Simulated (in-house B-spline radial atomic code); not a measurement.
Successive ionisation energies of berkelium; each step leads to the configuration of the next row (after the last: [Kr] 4d9). NIST's values go from ground level to ground level; the uncertainty of those that are theory runs from under 0.1 % in few-electron ions to several per cent in heavy many-electron ones. Computed with a B-spline radial code for spherical atoms: non-relativistic Hartree-Fock, average of the configuration, point nuclei.

This level leaves out relativity, spin-orbit splitting included, which matters for heavy ions.

```
  ion  configuration  ionisation energy (eV)  tabulated value (eV)    tabulated kind  computed minus tabulated (eV)  highest orbital  largest mean radius (bohr)
Bk45+  [Kr] 4d10 4f6                  2296.0                  2240  tabulated theory                             56               4f                     0.32364
Bk46+  [Kr] 4d10 4f5                  2375.4                  2320  tabulated theory                             55               4f                     0.32223
Bk47+  [Kr] 4d10 4f4                       ?                     ?  tabulated theory                              ?                ?                           ?
Bk48+  [Kr] 4d10 4f3                       ?                     ?  tabulated theory                              ?                ?                           ?
Bk49+  [Kr] 4d10 4f2                  2619.7                  2580  tabulated theory                             40               4f                     0.31803
Bk50+  [Kr] 4d10 4f1                  2703.1                  2670  tabulated theory                             33               4f                     0.31664
Bk51+      [Kr] 4d10                  3094.8                  3080  tabulated theory                             15               4d                     0.31525
```

Fill in the row of Bk47+.

ionisation energy (eV): 2455.8; tabulated value (eV): 2410; computed minus tabulated (eV): 46; highest orbital: 4f; largest mean radius (bohr): 0.32083.

Fill in the row of Bk48+.

ionisation energy (eV): 2537.3; tabulated value (eV): 2490; computed minus tabulated (eV): 47; highest orbital: 4f; largest mean radius (bohr): 0.31943.

Time and hardware: 8 timed runs behind this took 0.05 to 0.09 s of wall time each (median 0.08 s), on one thread (processor not recorded).
